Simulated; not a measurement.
Gas-phase electronic energies from the program, PBE0-D4/def2-TZVP geometries. CCSD(T)/CBS is the MP2 limit (def2-TZVPP, def2-QZVPP) plus CCSD(T) − MP2 in def2-TZVPP, frozen cores. DFT in def2-TZVPP. B3LYP here is the variant with VWN-RPA as its local correlation; programs differ in this. For Ge outer-core shells are correlated without core-valence functions, which leaves a few kJ/mol of doubt a bond. Scalar relativity is left out up to krypton. One conformer a species, not always the lowest.

`CC(=O)[O][GeH3]` + `OC(O)F` → `OC(F)[O][GeH3]` + `CC(=O)O`  (ligand exchange at a Ge–O bond)

```
          level  ΔE (kJ/mol)  difference from CCSD(T)/CBS
      r2SCAN-D4         -2.0                         -2.5
        ωB97X-V         -2.1                         -2.6
         B2PLYP         -1.1                         -1.6
            PBE         -1.8                         -2.3
           PBE0         -0.8                         -1.3
          B3LYP         -2.6                         -3.1
CCSD/def2-TZVPP          0.4                         -0.1
 MP2/def2-QZVPP          0.5                          0.0
   HF/CBS(def2)         -0.9                         -1.4
  MP2/CBS(def2)          0.2                         -0.3
    CCSD(T)/CBS          0.5                            0
```

Largest T1 diagnostic among the species: 0.015.

CCSD(T)/CBS has its own doubt, a few kJ/mol and more with outer-core shells, so smaller differences from it don't rank the levels.

Wall times of runs on species here (7 to 11 atoms): PBE0-D4/def2-TZVPP single point (4 runs), 1.1 to 3.6 s each; wB97X-V/def2-TZVPP single point (4 runs), 2.8 to 9 s each; PBE0-D4/def2-TZVP relaxation (4 runs), 15 to 36 s each; CCSD(T)/def2-TZVPP single point (4 runs), 15 s to 5 min each. They ran on 2 to 4 threads of Arm Neoverse V1 (where recorded). Some hosts were shared, and the program was a development build.
